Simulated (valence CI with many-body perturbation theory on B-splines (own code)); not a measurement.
Hyperfine factors and g values of Db⁵⁵⁺

Calculated by configuration interaction combined with many-body perturbation theory (CI+MBPT): four valence electrons over a frozen Dirac-Fock core [Kr] 4d10, a basis of 8 s, 8 p, 9 d, 9 f, 6 g, 3 h, 2 i functions for each j, with the one-electron correlation potential Σ1, the two-electron term Σ2, the three-electron term Σ3, Breit, model QED; selected CI, second order for the rest, scaled by the run's own slope (own B-spline code, finite nucleus).

The last digits are not significant, and no measured levels were compared; by estimate large intervals hold to a few tenths of a per cent, small ones and those within an open d or f shell to about a per cent. Core correlation moves these levels by up to 14000 cm⁻¹, and in measured spectra 5 to 20 % of such shifts remained as error; rates that hang on mixing are uncertain with them. Only levels of the ground parity were solved; by the run's estimate the other parity begins above the list, which can be wrong where configurations are misplaced. The start configuration was taken from a lighter ion of the sequence.

A/g_I is the dipole constant over the nuclear g factor μ/I (μ in nuclear magnetons, uniformly magnetised nucleus), B/Q the quadrupole constant per barn. Both hold the static response of the core; the bare values leave it out. Large factors of s and p1/2 electrons are usually good to 5 to 10 %; those of open d and f shells near neutrality can be off by tens of per cent, and small factors of p3/2, d and f electrons come from cancelling terms and can be off by a factor of two or in sign, in half-filled shells by more. B is blank for J = 1/2, where it vanishes, and for nearly pure S terms. Energies count from the lowest level. Levels with J = 0 are left out.

Levels are named by their leading jj configuration (3d3/2^4 stands for four electrons in 3d with j = 3/2), which in mixed levels can hold well under half, so a name can repeat and another be missing. Letters in brackets count levels of one name in rising energy.

```csv
Level,E (eV),g,A/g_I (MHz),A/g_I bare,B/Q (MHz/b),B/Q bare
(4f5/2^4) J=4,0.000,0.785,22800,22200,-17800,-16200
(4f5/2^4) J=2,6.671,0.851,21900,21800,15000,13700
(4f5/2^3 4f7/2) J=5 [a],26.265,0.944,17400,17500,-12400,-11400
(4f5/2^3 4f7/2) J=4 [a],30.078,0.943,18300,18500,-16400,-14800
(4f5/2^3 4f7/2) J=1 [a],31.755,0.270,42800,40200,3430,3070
(4f5/2^3 4f7/2) J=6 [a],32.356,0.961,17200,17500,-200,-300
(4f5/2^3 4f7/2) J=7,33.286,0.977,17000,17300,12300,10900
(4f5/2^3 4f7/2) J=3 [a],33.591,0.942,18400,18700,-15700,-14100
(4f5/2^3 4f7/2) J=8,33.904,0.989,16700,17100,25100,22300
(4f5/2^3 4f7/2) J=2 [a],34.067,0.781,23700,23200,-7250,-6420
(4f5/2^3 4f7/2) J=3 [b],34.973,1.067,13200,13900,18200,16400
(4f5/2^3 4f7/2) J=2 [b],36.627,1.283,6580,8380,-7200,-6820
(4f5/2^3 4f7/2) J=5 [b],39.192,1.041,14600,15200,3710,2940
(4f5/2^3 4f7/2) J=4 [b],43.229,1.102,12400,13300,23600,21100
(4f5/2^3 4f7/2) J=1 [b],46.349,1.491,-3510,-1240,6230,5560
(4f5/2^3 4f7/2) J=4 [c],49.430,1.071,13700,14500,6320,5550
(4f5/2^3 4f7/2) J=6 [b],49.778,1.040,14900,15600,25600,22800
(4f5/2^3 4f7/2) J=5 [c],53.177,1.092,13500,14500,39700,35800
(4f5/2^3 4f7/2) J=3 [c],53.390,1.128,11300,12300,3640,3110
(4f5/2^3 4f7/2) J=2 [c],53.472,1.235,6840,8220,18200,16400
(4f5/2^2 4f7/2^2) J=6 [a],56.209,1.015,14600,15000,-6580,-6030
(4f5/2^2 4f7/2^2) J=7 [a],59.625,1.043,14200,14800,2450,2020
(4f5/2^2 4f7/2^2) J=8 [a],61.099,1.055,14100,14800,12700,11100
(4f5/2^2 4f7/2^2) J=4 [a],61.959,0.994,16400,16900,-16000,-14300
(4f5/2^2 4f7/2^2) J=5 [a],62.283,1.074,12600,13300,-5810,-5460
(4f5/2^2 4f7/2^2) J=2 [a],63.054,0.977,16600,16900,3020,2590
(4f5/2^2 4f7/2^2) J=3 [a],63.519,0.959,17100,17300,-12200,-11000
(4f5/2^2 4f7/2^2) J=1 [a],64.830,1.004,16200,16700,-2120,-1980
(4f5/2^2 4f7/2^2) J=2 [b],65.203,1.316,3670,5340,1790,1600
(4f5/2^2 4f7/2^2) J=9,65.413,1.029,14800,15400,36400,32700
(4f5/2^2 4f7/2^2) J=8 [b],66.051,1.008,15500,15900,19300,17500
(4f5/2^2 4f7/2^2) J=4 [b],66.530,1.199,8040,9230,3980,3240
(4f5/2^2 4f7/2^2) J=5 [b],67.722,1.031,15300,15900,-5130,-4620
(4f5/2^2 4f7/2^2) J=6 [b],67.807,1.026,14900,15500,297,236
(4f5/2^2 4f7/2^2) J=2 [c],67.943,0.722,26800,26200,1440,1520
(4f5/2^2 4f7/2^2) J=4 [c],68.678,1.073,11900,12400,16400,14800
(4f5/2^2 4f7/2^2) J=3 [b],69.151,1.143,9770,10700,10000,9050
(4f5/2^2 4f7/2^2) J=7 [b],69.224,1.033,15100,15700,11500,10400
```

The calculation behind this took 3.5 min of wall time on one thread of Intel Xeon at 2.3 GHz. The host was shared with other jobs.
